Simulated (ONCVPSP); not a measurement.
**Which change was made? (Th, ONCV)**

| Property | Result |
| --- | --- |
| Element | thorium |
| Generator | ONCVPSP 4.0.1 |
| Type | optimised norm-conserving Vanderbilt (ONCV) |
| Functional | Wu-Cohen |
| Relativity | scalar-relativistic |
| Frozen core | [Xe] 4f14 5d10 |
| Valence charge | 12 |
| Reference configuration | 6s2 6p6 6d2 7s1.5 7p0.5 |
| Partial waves | 6s+7s: rc 2.70 bohr, ncon 4, nbas 7, qcut 3.5 1/bohr, 2 projectors; 6p+7p: rc 3.50 bohr, ncon 3, nbas 7, qcut 3.3 1/bohr, 2 projectors; 6d: rc 3.05 bohr, ncon 4, nbas 7, qcut 3.3 1/bohr, 2 projectors, debl 2.6 Ha; f scattering state at 0.26 Ha: rc 3.60 bohr, ncon 4, nbas 8, qcut 3.1 1/bohr, 1 projector |
| Local potential | polynomial inside 2.40 bohr (lpopt 3, dvloc0 -1 Ha) |
| Core correction | polynomial model core, fcfact 0.5 |

In the f channel the program set the typed energies aside and used -0.164 Ha.

Cutoffs, loose and tight: the cutoffs (Ha) at which the residual kinetic energy of the hardest occupied pseudo-wave falls to 1 and 0.1 mHa per electron. They do not see the model core or the augmentation charge, which bear on the density cutoff. Test errors are all-electron minus pseudo excitation energies from the reference, over the configurations 6s2 6p6 6d2 7s2 7p0; 6s2 6p6 6d2 7s1 7p0; 6s2 6p6 6d2 7s0 7p0; 6s2 6p6 6d1 7s2 7p1; variants that change the core or the reference have their own tests.

The base gives: outcome: generated, projector energies reset by the program; cutoff, loose: 5.4 Ha; cutoff, tight: 15 Ha; bound ghosts: none; GHOST(+) flags above zero: none; largest test error (meV): -16.

Task: After one change the result is: outcome: generated, projector energies reset by the program; cutoff, loose: 4.6 Ha; cutoff, tight: 9.3 Ha; bound ghosts: none; GHOST(+) flags above zero: none; largest test error (meV): +12. Which change was it?
A. s: qcut 4.9; p: qcut 4.6; d: qcut 4.6; f: qcut 4.3
B. reference 6s2 6p6 6d1; waves 6s: rc 2.70 bohr, ncon 4, nbas 7, qcut 3.5 1/bohr, 2 projectors, debl 1.4 Ha; 6p: rc 3.50 bohr, ncon 3, nbas 7, qcut 3.3 1/bohr, 2 projectors, debl 3.9 Ha
C. all radii but the core radius scaled by about 0.89 (s 2.40, p 3.12, d 2.72, f 3.22 bohr); local potential polynomial inside 2.14 bohr (lpopt 3, dvloc0 -1 Ha)

Result: B. The others give: all radii but the core radius scaled by about 0.89 (s 2.40, p 3.12, d 2.72, f 3.22 bohr); local potential polynomial inside 2.14 bohr (lpopt 3, dvloc0 -1 Ha) → outcome: failed: ERROR pspot: first pseudo wave function has node, program will stop | s: qcut 4.9; p: qcut 4.6; d: qcut 4.6; f: qcut 4.3 → outcome: generated, projector energies reset by the program; cutoff, loose: 7.7 Ha; cutoff, tight: 9.6 Ha; bound ghosts: none; GHOST(+) flags above zero: none; largest test error (meV): -14.

Cost: 4 timed runs behind this (1 unconverged or failed) lasted 1.4 to 5.2 s of wall time each, on one thread (processor not recorded).
